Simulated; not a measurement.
Consider the formal hydrolysis of the Si–O bond: `B[SiH2]OCC` + H₂O → `B[SiH2]O` + `CCO`.

Program: an electronic-structure code. Geometries: PBE0-D4/def2-TZVP. ΔE: electronic, gas phase. CCSD(T)/CBS is the MP2 limit (def2-TZVPP, def2-QZVPP) plus CCSD(T) − MP2 in def2-TZVPP, frozen cores. This one scheme is used for every species. DFT in def2-TZVPP. B3LYP here is the variant with VWN-RPA as its local correlation; programs differ in this. Each species was taken in one conformer, which may not be the lowest.

```csv
level,ΔE (kJ/mol),difference from CCSD(T)/CBS
B3LYP-D4,5.5,-2.0
r2SCANh-D4,3.1,-4.4
r2SCAN0-D4,3.4,-4.1
CAM-B3LYP-D4,4.2,-3.3
RPA@PBE/def2-TZVPP,5.2,-2.3
HF/def2-TZVPP,-0.9,-8.4
CCSD/def2-TZVPP,4.5,-3.0
CCSD(T)/def2-TZVPP,5.5,-2.0
MP2/CBS(def2),8.7,1.2
CCSD/CBS(def2),6.4,-1.1
CCSD(T)/CBS,7.5,0
```

Largest T1 diagnostic among the species: 0.012.

Leaving LDA and LC-ωPBE aside and taking each functional with its dispersion term where it has one, the values, not all of them listed here, spread over 4.1 kJ/mol, from B2PLYP to BHLYP-D4. LDA lies +4.0 kJ/mol from PBE without D4. In def2-TZVPP, CCSD(T) changes the Hartree–Fock value by +6.4 kJ/mol (the triples alone add +1.1 kJ/mol) and MP2 changes it by +7.6 kJ/mol.

CCSD(T)/CBS has its own doubt, a few kJ/mol and more with outer-core shells, so smaller differences from it don't rank the levels.

Wall times of runs on species here (3 to 14 atoms): CCSD(T)/def2-QZVPP single point, 1.4 s on 2 threads; PBE0-D4/def2-TZVP vibrational analysis (4 runs), 0.8 s to 3.8 min each on 2 to 4 threads. The processor was Arm Neoverse V2 (where recorded). Some hosts were shared, so the times are rough. The program was a development build.
